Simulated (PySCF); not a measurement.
Isomers of C8H11P, mass 138.060 u with the commonest isotopes. The calculation used PBE0/pcSseg-1 in PySCF (dipole) on a GFN2-xTB geometry, gas phase. One conformer each, none proved a minimum here; rigid rotors.

Question: Order these by rotational constant B, largest first.
A. `[CH3:1][PH:2][c:3]1[cH:4][cH:5][cH:6][cH:7][c:8]1[CH3:9]` with C1–P2–C3–C4 94°
B. `[CH2:1]=[CH:2][p:3]1[c:4]([CH3:5])[cH:6][cH:7][c:8]1[CH3:9]` with C1–C2–P3–C4 135°
C. `[CH3:1][CH2:2][c:3]1[cH:4][cH:5][c:6]([CH3:7])[cH:8][p:9]1` with C1–C2–C3–C4 -84°
D. `[CH3:1][CH:2]([CH3:3])[c:4]1[cH:5][cH:6][p:7][cH:8][cH:9]1` with C1–C2–C4–C5 -62°
E. `[CH3:1][CH:2]([CH3:3])[c:4]1[cH:5][cH:6][cH:7][cH:8][p:9]1` with C1–C2–C4–C5 -120°
F. `[CH3:1][CH2:2][c:3]1[p:4][cH:5][cH:6][cH:7][c:8]1[CH3:9]` with C1–C2–C3–P4 -2°

Answer: B (1515 MHz), F (1394 MHz), A (1089 MHz), E (1037 MHz), C (909.6 MHz), D (827.7 MHz).

Question: Order these by rotational constant C, smallest first.
A. `[CH3:1][PH:2][c:3]1[cH:4][cH:5][cH:6][c:7]([CH3:8])[cH:9]1` with C1–P2–C3–C4 -103°
B. `[CH3:1][CH2:2][c:3]1[cH:4][cH:5][c:6]([CH3:7])[cH:8][p:9]1` with C1–C2–C3–C4 -84°
C. `[CH3:1][CH2:2][c:3]1[p:4][cH:5][cH:6][cH:7][c:8]1[CH3:9]` with C1–C2–C3–P4 -2°
D. `[CH2:1]=[CH:2][p:3]1[c:4]([CH3:5])[cH:6][cH:7][c:8]1[CH3:9]` with C1–C2–P3–C4 135°
E. `[CH3:1][CH:2]([CH3:3])[c:4]1[cH:5][cH:6][p:7][cH:8][cH:9]1` with C1–C2–C4–C5 -62°
F. `[CH3:1][PH:2][c:3]1[cH:4][cH:5][cH:6][cH:7][c:8]1[CH3:9]` with C1–P2–C3–C4 94°

Answer: A (728.6 MHz), B (745.6 MHz), E (763.0 MHz), C (815.9 MHz), F (838.2 MHz), D (885.0 MHz).

Question: Order these by dipole moment, largest first.
A. `[CH3:1][PH:2][c:3]1[cH:4][cH:5][cH:6][cH:7][c:8]1[CH3:9]` with C1–P2–C3–C4 94°
B. `[CH2:1]=[CH:2][p:3]1[c:4]([CH3:5])[cH:6][cH:7][c:8]1[CH3:9]` with C1–C2–P3–C4 135°
C. `[CH3:1][CH2:2][c:3]1[cH:4][cH:5][c:6]([CH3:7])[cH:8][p:9]1` with C1–C2–C3–C4 -84°
D. `[CH3:1][PH:2][c:3]1[cH:4][cH:5][cH:6][c:7]([CH3:8])[cH:9]1` with C1–P2–C3–C4 -103°
E. `[CH3:1][CH:2]([CH3:3])[c:4]1[cH:5][cH:6][p:7][cH:8][cH:9]1` with C1–C2–C4–C5 -62°

Answer: E (2.29 D), C (1.81 D), D (1.39 D), A (1.20 D), B (0.97 D).

| SMILES | point group | Ia (u·Å²) | Ib (u·Å²) | Ic (u·Å²) | κ | μa (D) | μb (D) | μc (D) |
| --- | --- | --- | --- | --- | --- | --- | --- | --- |
| CCc1ccc(C)cp1 | C1 | 170.85 | 555.61 | 677.84 | -0.85 | 0.73 | 1.65 | 0.06 |
| C=Cp1c(C)ccc1C | Cs | 316.92 | 333.61 | 571.02 | 0.78 | 0.00 | 0.19 | 0.95 |
| CPc1ccccc1C | C1 | 218.05 | 463.94 | 602.93 | -0.66 | 0.44 | 0.04 | 1.12 |
| CPc1cccc(C)c1 | C1 | 200.71 | 564.89 | 693.65 | -0.81 | 0.78 | 0.01 | 1.15 |
| CCc1pcccc1C | near Cs | 266.16 | 362.67 | 619.39 | 0.07 | 0.27 | 1.87 | 0.01 |
| CC(C)c1ccpcc1 | Cs | 159.92 | 610.57 | 662.32 | -0.95 | 2.27 | 0.25 | 0.00 |
| CC(C)c1ccccp1 | near Cs | 193.61 | 487.34 | 573.59 | -0.82 | 0.29 | 1.43 | 0.00 |

Cost: 7 timed runs behind this (PBE0/pcSseg-1 NMR shielding; inputs of 20 atoms) took 35 s to 1.9 min of wall time each (median 50 s), on one thread of various Arm Neoverse processors (where recorded). Some hosts were shared with other jobs.
